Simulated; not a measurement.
Calculated with an electronic-structure code (gas phase, PBE0-D4/def2-TZVP geometries, no zero-point term in ΔE). CCSD(T)/CBS is the MP2 limit (def2-TZVPP, def2-QZVPP) plus CCSD(T) − MP2 in def2-TZVPP, frozen cores. DFT in def2-TZVPP. For Ge outer-core shells are correlated without core-valence functions, which leaves a few kJ/mol of doubt a bond. Scalar relativity is left out up to krypton. One conformer a species, not always the lowest.

`[SH][Al]([Cl])[Cl]` + `C[SiH](C)[GeH3]` → `[CH3][Al]([SH])[Cl]` + `C[SiH](Cl)[GeH3]`  (redistribution)

```tsv
level	ΔE (eV)
ωB97M-V	0.48
B2PLYP	0.50
PBE0	0.48
CCSD(T)/def2-TZVPP	0.53
HF/def2-QZVPP	0.54
MP2/def2-QZVPP	0.52
SCS-MP2/def2-QZVPP	0.52
CCSD/CBS(def2)	0.52
```

**Question.** What does CCSD(T)/CBS give? (Estimate.)

**Answer.** The calculation gave: +0.52 eV. The listed levels differ from it by -0.04, -0.02, -0.04, 0.01, 0.02, 0.00, 0.00, 0.00 eV.

Largest T1 diagnostic among the species: 0.011.

CCSD(T)/CBS has its own doubt, a few kJ/mol and more with outer-core shells, so smaller differences from it don't rank the levels.

Wall times of runs on species here: PBE0-D4/def2-TZVP vibrational analysis (3 runs), 32 s to 2.3 min each. They ran on 2 to 4 threads of Arm Neoverse V2 (where recorded). Some shared hosts; development build.
